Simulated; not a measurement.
Gas-phase electronic energies from the program, PBE0-D4/def2-TZVP geometries. CBS: MP2 limit from def2 TZ/QZ plus the TZ coupled-cluster correction, frozen cores. This one scheme is used for every species. DFT in def2-TZVPP. One conformer a species, not always the lowest.

Reaction (substitution at a C–C bond): `CC#CC(F)F` + `N[SiH3]` → `FC(F)N[SiH3]` + `C#CC`

`CC#CC(F)F`:

```xyz
10

C     1.647    1.080    0.645
C     0.504    0.322    0.185
C    -0.453   -0.302   -0.184
C    -1.583   -1.071   -0.678
F    -1.912   -2.060    0.193
F    -2.679   -0.282   -0.821
H     2.520    0.889    0.017
H     1.899    0.810    1.673
H     1.434    2.151    0.617
H    -1.378   -1.536   -1.648
```

`N[SiH3]`:

```xyz
7

N    -0.799    0.707    0.001
Si    0.560   -0.348    0.013
H    -1.429    0.715    0.786
H    -1.301    0.862   -0.859
H     1.260   -0.175    1.312
H     0.260   -1.803   -0.141
H     1.449    0.041   -1.112
```

`FC(F)N[SiH3]`:

```xyz
10

F    -1.585    0.480    1.425
C    -0.769    1.041    0.475
F     0.332    1.462    1.148
N    -0.381    0.137   -0.509
Si    0.926   -1.005   -0.355
H    -1.303    1.911    0.082
H    -1.077   -0.011   -1.221
H     0.850   -1.795    0.899
H     2.241   -0.323   -0.414
H     0.766   -1.898   -1.530
```

`C#CC`:

```xyz
7

C    -1.107    0.895   -0.930
C    -0.326    0.263   -0.274
C     0.618   -0.499    0.519
H    -1.800    1.454   -1.512
H     1.377   -0.961   -0.117
H     1.128    0.142    1.242
H     0.110   -1.294    1.071
```

| level | ΔE (eV) |
| --- | --- |
| r2SCAN | -0.08 |
| SCS-MP2/def2-TZVPP | -0.08 |
| CCSD(T)/def2-TZVPP | -0.11 |
| CCSD/CBS(def2) | -0.11 |

Question: What does CCSD(T)/CBS give? (Best estimate.)

Answer: the program gave: -0.11 eV. The listed levels differ from it by 0.03, 0.03, 0.00, 0.00 eV.

Largest T1 diagnostic among the species: 0.012.

The D4 term adds −0.04 eV with B3LYP and −0.02 eV with PBE0; it sums over pairs of atoms, weighted by their polarisabilities, and B3LYP, whose exchange is more repulsive, gets the larger term. In def2-TZVPP, CCSD(T) changes the Hartree–Fock value by +0.03 eV (the triples alone add +0.00 eV) and MP2 changes it by +0.06 eV. From PBE to PBE0 (25 % exact exchange), in def2-TZVPP and without D4, ΔE moves by −0.03 eV.

B3LYP here is the variant with VWN-RPA as its local correlation; programs differ in this.

CCSD(T)/CBS has its own doubt, a few kJ/mol and more with outer-core shells, so smaller differences from it don't rank the levels.

Wall times of runs on species here (7 to 10 atoms): PBE0-D4/def2-TZVPP single point (4 runs), 0.6 to 2.7 s each; PBE0-D4/def2-TZVP relaxation (4 runs), 4 to 30 s each; PBE0-D4/def2-TZVP vibrational analysis (3 runs), 15 s to 2.6 min each; CCSD(T)/def2-TZVPP single point (4 runs), 3.6 s to 3 min each. They ran on 4 threads of various AMD EPYC and Arm Neoverse processors. The hosts were shared, so the times are rough. The program was a development build.
